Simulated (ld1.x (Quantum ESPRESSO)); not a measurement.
# Ra (Z = 88): TM semilocal pseudisation with PBE, scalar-relativistic reference atom.

Ra (Z = 88), norm-conserving Troullier–Martins (semilocal form), made with ld1.x (Quantum ESPRESSO) 7.5 (PBE, scalar-relativistic). Core [Rn], reference 6d0 7s1 7p0 (charge +1). Waves: 7s (bound): rc 3.65 bohr; 6d (bound, empty): rc 4.20 bohr; 7p (bound, empty): rc 3.85 bohr. Local part: the p channel. Core correction: Bessel-smoothed model core, default radius (core density twice the valence density).

**Question.** Estimate the cutoffs (Ry, on a coarse ladder) from which the occupation-weighted sum of valence levels, in a spherical-Bessel basis at the reference potential, stays within 10 and 1 mRy of its value at 400 Ry.

**Answer.** 6 Ry and 6 Ry.

**Question.** Tests: 6d0 7s2 7p0; 6d0 7s1.5 7p0; 6d0 7s1 7p1; 6d0.5 7s1.5 7p0; 6d0 7s0 7p1; 6d1 7s0 7p0; 6d0 7s0 7p2. Which has the largest error in its energy relative to the reference configuration, and how large is it?

**Answer.** 6d1 7s0 7p0, with -34 meV (all-electron minus pseudo) on +1.63 eV.

Timing: the calculation behind this took 1.9 s of wall time on one thread (processor not recorded).
